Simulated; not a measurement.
Cn, configuration [Hg] 5f14 6p5 6d10 7s2 7p1 (a chosen configuration; the ground configuration is not known).

Calculated with a radial shooting solver on a logarithmic mesh with Libxc functionals: Dirac Kohn-Sham, PBE, spin-unpolarised, spherical densities, point nucleus; open shells fill j = l - 1/2 first.

Energy parts (eV):
part                       energy
total                 -1293154.78
kinetic                1894850.45
electron-nucleus      -3628629.07
Hartree                 459842.58
exchange-correlation    -19218.75

Orbitals (lengths in bohr, moments of r in powers of bohr; <r^-3> diverges for s and p1/2):
| orbital | occ. | eigenvalue (eV) | <r^-3> | small-component weight |
|---|---|---|---|---|
| 1s1/2 | 2 | -192968.8 | - | 2.09e-01 |
| 2s1/2 | 2 | -39219.15 | - | 5.16e-02 |
| 2p1/2 | 2 | -37965.41 | - | 5.17e-02 |
| 2p3/2 | 4 | -27057.09 | 74080 | 3.88e-02 |
| 3s1/2 | 2 | -10493.21 | - | 1.81e-02 |
| 3p1/2 | 2 | -9942.620 | - | 1.80e-02 |
| 3p3/2 | 4 | -7304.174 | 20130 | 1.42e-02 |
| 3d3/2 | 4 | -6540.375 | 3648 | 1.41e-02 |
| 3d5/2 | 6 | -6093.034 | 2427 | 1.33e-02 |
| 4s1/2 | 2 | -2993.131 | - | 7.03e-03 |
| 4p1/2 | 2 | -2735.658 | - | 6.91e-03 |
| 4p3/2 | 4 | -1984.489 | 5903 | 5.44e-03 |
| 4d3/2 | 4 | -1613.362 | 1046 | 5.20e-03 |
| 4d5/2 | 6 | -1493.012 | 670.5 | 4.90e-03 |
| 4f5/2 | 6 | -1005.964 | 182.4 | 4.55e-03 |
| 4f7/2 | 8 | -970.5877 | 165.1 | 4.43e-03 |
| 5s1/2 | 2 | -775.3165 | - | 2.66e-03 |
| 5p1/2 | 2 | -662.9349 | - | 2.53e-03 |
| 5p3/2 | 4 | -448.3456 | 1678 | 1.93e-03 |
| 5d3/2 | 4 | -293.0455 | 268.6 | 1.69e-03 |
| 5d5/2 | 6 | -262.9128 | 168.4 | 1.57e-03 |
| 6s1/2 | 2 | -141.0511 | - | 7.91e-04 |
| 6p1/2 | 2 | -101.2140 | - | 6.89e-04 |
| 5f5/2 | 6 | -80.1035 | 33.79 | 1.14e-03 |
| 5f7/2 | 8 | -73.7756 | 30.02 | 1.10e-03 |
| 6p3/2 | 3 | -56.4293 | 326.0 | 4.58e-04 |
| 6d3/2 | 4 | -13.1795 | 32.40 | 2.63e-04 |
| 7s1/2 | 2 | -11.2318 | - | 1.20e-04 |
| 6d5/2 | 6 | -9.7258 | 18.55 | 2.25e-04 |
| 7p1/2 | 1 | -3.7975 | - | 6.58e-05 |
| 7p3/2 | 0 | -1.1067 | 13.54 | 2.37e-05 |

The highest occupied level is 7p1/2 at -3.797 eV. The density falls to 0.001 e/bohr^3 at r = 4.45 bohr. Summed over all electrons, <r^2> = 83.35 bohr^2, which gives a Langevin (diamagnetic) susceptibility term of -66 x 10^-6 cm^3/mol.

The run behind this needed 0.2 s of wall time on one thread (processor not recorded).
